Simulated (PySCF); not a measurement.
B2F3, SMILES [B](B(F)F)F (connectivity only; charge and spin as stated), charge +1, multiplicity 1. Heavy atoms are numbered as in [F:1][B:2][B:3]([F:4])[F:5].

Geometry: ωB97X-D3(BJ)/def2-SVP. The multiplicity is an assumed one; other spin states were not compared. The isomer is the one that the SMILES or the coordinates give; other isomers of the formula were not compared. One conformer was computed; it need not be the lowest.

Level of theory: PBE/def2-TZVPD (PySCF).

Atomic charges (e), one atom of each kind:

```
atom  meta-Löwdin  IAO
----  -----------  ---
F1           0.01  [?]
B2           0.70  [?]
B3           0.61  [?]
F4          -0.16  [?]
```

### Question
Fill in the missing entries. (Estimate from the structure and the level; the computed values follow.)

### Answer

- F1, IAO: -0.04
- B2, IAO: 0.75
- B3, IAO: 0.68
- F4, IAO: -0.19
